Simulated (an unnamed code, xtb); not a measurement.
# Relative energy of two structures of CH10AlBSi2

Structure I is a singlet given by its coordinates and structure II is a singlet given by its coordinates. Both are isolated molecules in the gas phase, relaxed with B3LYP/6-31G*.

I (Å):

```yaml
atoms:
  - { symbol: C, position_ang: [-1.4478, 1.0257, -1.7004] }
  - { symbol: Al, position_ang: [0.4664, 1.2698, -1.0865] }
  - { symbol: B, position_ang: [-2.1290, 0.1206, -0.6875] }
  - { symbol: Si, position_ang: [-0.7857, 0.3090, -3.3005] }
  - { symbol: Si, position_ang: [1.6849, -0.4574, 0.1706] }
  - { symbol: H, position_ang: [-2.9434, 0.5534, 0.0794] }
  - { symbol: H, position_ang: [-1.8288, -1.0390, -0.5968] }
  - { symbol: H, position_ang: [-1.8725, 2.0271, -1.8276] }
  - { symbol: H, position_ang: [-1.0910, 1.1342, -4.4945] }
  - { symbol: H, position_ang: [-1.0771, -1.1247, -3.5299] }
  - { symbol: H, position_ang: [0.7382, 0.3776, -3.1510] }
  - { symbol: H, position_ang: [1.0573, 2.7049, -1.4265] }
  - { symbol: H, position_ang: [1.4096, -1.8308, -0.3418] }
  - { symbol: H, position_ang: [1.2921, -0.4406, 1.6113] }
  - { symbol: H, position_ang: [3.1613, -0.2467, 0.1173] }
```

Close contacts (Å): C1–Al2 2.03, C1–B3 1.52, C1–Si4 1.87, Al2–Si4 2.72, Al2–Si5 2.46, C1–H8 1.10, Al2–H12 1.59, B3–H6 1.20, B3–H7 1.20, Si4–H9 1.48, Si4–H10 1.48, Si4–H11 1.53, Si5–H13 1.49, Si5–H14 1.49, Si5–H15 1.49.

II (Å):

```xyz
15

C    -1.1661   -1.1463    0.3883
Al   -1.2384   -3.2035    0.0833
B    -2.6506   -1.8567    1.0826
Si   -2.0590   -0.2214    1.8879
Si    0.6968   -0.9758    0.7243
H    -2.4191   -2.9311    1.6349
H    -3.5434   -1.8404    0.2914
H    -2.5763    1.0987    1.4597
H    -1.1513   -0.1036    3.0525
H    -1.4030   -0.6358   -0.5505
H    -1.8197   -3.7111   -1.2959
H    -0.1683   -3.9941    0.9395
H     1.5149   -1.7191   -0.2781
H     1.0686    0.4605    0.6103
H     1.0485   -1.4763    2.0748
```

Close contacts (Å): C1–Al2 2.08, C1–B3 1.79, C1–Si4 1.98, C1–Si5 1.90, Al2–B3 2.19, B3–Si4 1.92, C1–H10 1.09, Al2–H6 1.97, Al2–H11 1.58, Al2–H12 1.58, B3–H6 1.23, B3–H7 1.19, Si4–H8 1.48, Si4–H9 1.48, Si5–H13 1.49, Si5–H14 1.49, Si5–H15 1.48.

Energies in hartree; the thermal terms are from B3LYP/6-31G* harmonic frequencies (ideal gas, rigid rotor, one conformer each, 298.15 K, 1 atm) and include the zero-point energy:

```
                              I           II
E, CCSD(T)/def2-SVP  −888.432021  −888.425423
    E, MP2/def2-SVP  −888.330452  −888.328566
  E, MP2/def2-TZVPP  −888.809514  −888.808542
  zero-point energy     0.095005     0.096494
       H(298 K) − E     0.106247     0.106228
       G(298 K) − E     0.059422     0.064011
```

Question: Correct the CCSD(T) difference for the basis set by the MP2 change, then work out ΔE, ΔE₀, ΔH and ΔG for I → II in kcal/mol (1 Eh = 627.51 kcal/mol) and the equilibrium ratio [II]/[I].

Answer: 1. Differences II − I: CCSD(T) +0.006598, MP2 in the small set +0.001886, MP2 in the large set +0.000972 Eh.
2. ΔE = +0.006598 + (+0.000972 − (+0.001886)) = +0.005684 Eh = +3.57 kcal/mol.
3. ΔE₀ = ΔE + ΔZPE = +0.005684 + (+0.001489) Eh = +4.50 kcal/mol.
4. ΔH = ΔE + (−0.000019) Eh = +3.55 kcal/mol.
5. ΔG = ΔE + (+0.004589) Eh = +6.45 kcal/mol, so ΔS = (ΔH − ΔG)/T = −40.6 J/(mol K).
6. kT = 0.9442 mEh, so K = [II]/[I] = exp(−ΔG/kT) = exp(−10.88) ≈ 1.9 × 10^−5.

Structure I is favoured at this temperature. An error of 1 kcal/mol in ΔG would change K by a factor of 5.4. Mirror images and further conformers aren't counted.

Other levels gave ΔE = +10.1 (B3LYP/6-31G*); +17.8 (HF/def2-SVP); +1.2 (MP2/def2-SVP); +4.1 (CCSD(T)/def2-SVP) kcal/mol. The correlated steps freeze 17 core orbitals. Programs: unnamed code.

Hardware: 2 threads of Arm Neoverse V2. The unnamed code was a development build.
